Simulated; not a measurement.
The polonium ion Po3+, 81 electrons, occupied as [Hg] 6p1.

Calculated with a radial shooting solver on a logarithmic mesh with Libxc functionals: scalar-relativistic Kohn-Sham, r2SCAN, spin-polarised, spherical densities, finite nucleus; open shells are filled with parallel spins first (spin-orbit coupling, left out, can overturn this in heavy ions); meta-GGA in the generalised Kohn-Sham scheme; Fermi nuclear charge, rms radius 5.5628 fm.

Energy parts (eV):
total: -603716.52
kinetic: 686752.26
electron-nucleus: -1508106.77
Hartree: 228590.60
exchange-correlation: -10952.61

Orbitals (lengths in bohr, moments of r in powers of bohr):
orbital  occ.  eigenvalue (eV)      <r^2>       <r^4>
1s up       1        -93352.80  0.0003357   3.139e-07
1s down     1        -93352.76  0.0003357   3.139e-07
2s up       1        -16904.67   0.005074  0.00004481
2s down     1        -16904.67   0.005074  0.00004481
2p up       3        -14425.62   0.004360  0.00003782
2p down     3        -14425.60   0.004360  0.00003782
3s up       1        -4137.562    0.03253    0.001596
3s down     1        -4137.551    0.03253    0.001596
3p up       3        -3428.855    0.03392    0.001804
3p down     3        -3428.840    0.03392    0.001804
3d up       5        -2725.499    0.02816    0.001389
3d down     5        -2725.484    0.02816    0.001389
4s up       1        -992.2322     0.1544     0.03424
4s down     1        -992.2025     0.1544     0.03424
4p up       3        -759.1091     0.1772     0.04614
4p down     3        -759.0790     0.1772     0.04613
4d up       5        -494.3952     0.1977     0.06119
4d down     5        -494.3604     0.1977     0.06118
4f up       7        -204.3569     0.2191     0.09164
4f down     7        -204.3163     0.2190     0.09160
5s up       1        -204.2114     0.7375      0.7773
5s down     1        -204.1163     0.7380      0.7781
5p up       3        -137.9161     0.9559       1.344
5p down     3        -137.8554     0.9557       1.341
5d up       5         -63.0754      1.558       3.939
5d down     5         -62.9163      1.540       3.809
5f up       0         -11.0290      12.24       286.6
6s up       1         -44.5654      4.209       25.51
6s down     1         -43.2992      4.095       24.17
6p up       1         -30.5253      6.148       54.71
6p down     0         -28.8377      6.020       52.57
6d up       0         -15.6255      12.76       246.1
7s up       0         -15.4691      19.55       534.9

The highest occupied level is 6p up at -30.525 eV. The electron density at the nucleus is 3.487e+06 e/bohr^3 (large components only). The spin density at the nucleus is -20.44 e/bohr^3 (1s -0.85, 2s 0.38, 3s 0.50, 4s 0.44, 5s 2.17, 6s -23.08). Summed over all electrons, <r^2> = 44.15 bohr^2, which gives a Langevin (diamagnetic) susceptibility term of -35 x 10^-6 cm^3/mol. Spin moment in Bohr magnetons: 1. The density falls to 0.001 e/bohr^3 at r = 3.67 bohr.

Cost: the calculation behind this took 0.28 s (wall time) on one thread (processor not recorded).
